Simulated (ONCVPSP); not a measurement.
Scattering properties, ONCV potential for promethium

ONCVPSP 4.0.1 input, shortened (lines: element, Z, core and valence counts, functional; n l f; lmax; l rc ep ncon nbas qcut; lloc lpopt rc5 dvloc0; l nproj debl; icmod fcfact rcfact), PBE, scalar-relativistic:

```
  Pm 61.00    9    4        4      upf
    1    0    2.00
    2    0    2.00
    2    1    6.00
    3    0    2.00
    3    1    6.00
    3    2   10.00
    4    0    2.00
    4    1    6.00
    4    2   10.00
    4    3    5.00
    5    0    2.00
    5    1    6.00
    6    0    1.00
    3
    0    2.80    0.00    4    8    4.00
    1    1.80    0.00    4    9    3.70
    2    2.75    0.18    4    7    3.40
    3    1.20    0.00    3    7   15.10
    4    4    1.00    1.00
    0    2    2.70
    1    2    1.60
    2    2    0.40
    3    1    3.90
    3    3.50    1.30
```

In the d channel the program set the typed energies aside and used 0.050, 0.450 Ha.

The phase is arctan(r·R′/R) of the radial function R(r), unwrapped; energies in Ha, scanned from -3 to 5 Ha. A pole is an energy at which the radial function vanishes at the test radius. The pseudo phase is shifted by a multiple of π to meet the all-electron one at the reference energy, and phase errors are pseudo minus all-electron; the curves can meet again beyond the range given. Levels narrower than the energy grid can be missing from the lists of poles. Where the grid stepped over a known ghost or core level, its pole and its step of π were put in at the level’s energy.

Question: For each channel, where are the poles, and over which energies does the pseudopotential scatter like the atom?

Answer:

| channel | radius (bohr) | reference energy (Ha) | poles, all-electron | poles, pseudo | unbroken range about the reference energy with phases within 0.05 rad | phase error 1 Ha above the reference energy (rad) |
| --- | --- | --- | --- | --- | --- | --- |
| s | 2.83 | -0.31 | -1.71, 1.42 | -1.71, -1.57, 1.41, 4.95 | -1.6 to 2.5 | -0.000 |
| p | 1.83 | -1.06 | 0.50 | 0.50, 4.32 | below 3.0 | -0.000 |
| d | 2.78 | 0.05 | 0.26, 3.48 | -1.04, 0.26, 3.45 | -1.0 to 4.9 | -0.000 |
| f | 1.22 | -0.30 | 0.90 | 0.95 | below 2.4 | +0.009 |

Note: ghosts flagged at negative energy: s at -42.7 eV, d at -28.4 eV; no localised positive-energy state flagged. A true bound ghost makes a file unfit for plane-wave use.

Phases in the f channel:

```
E (Ha)  all-electron  pseudo
 -2.98         1.022   1.031
 -2.76         0.979   0.990
 -2.54         0.927   0.939
 -2.32         0.861   0.874
 -2.10         0.776   0.791
 -1.88         0.662   0.680
 -1.66         0.509   0.529
 -1.44         0.298   0.319
 -1.22         0.020   0.039
 -1.00        -0.306  -0.293
 -0.78        -0.623  -0.618
 -0.56        -0.884  -0.883
 -0.34        -1.079  -1.079
 -0.12        -1.224  -1.223
  0.10        -1.332  -1.330
  0.32        -1.416  -1.412
  0.54        -1.483  -1.477
  0.76        -1.540  -1.531
  0.98        -1.589  -1.576
  1.20        -1.632  -1.616
  1.42        -1.672  -1.652
  1.64        -1.710  -1.685
  1.86        -1.747  -1.717
  2.08        -1.784  -1.747
  2.30        -1.823  -1.777
  2.52        -1.863  -1.806
  2.74        -1.906  -1.837
  2.96        -1.954  -1.869
  3.18        -2.007  -1.903
  3.40        -2.070  -1.939
  3.62        -2.143  -1.979
  3.84        -2.230  -2.023
  4.06        -2.337  -2.072
  4.28        -2.469  -2.129
  4.50        -2.631  -2.194
  4.72        -2.824  -2.270
  4.94        -3.043  -2.359
```

Cost: the ONCVPSP run behind this needed 6.7 s on one thread (processor not recorded).
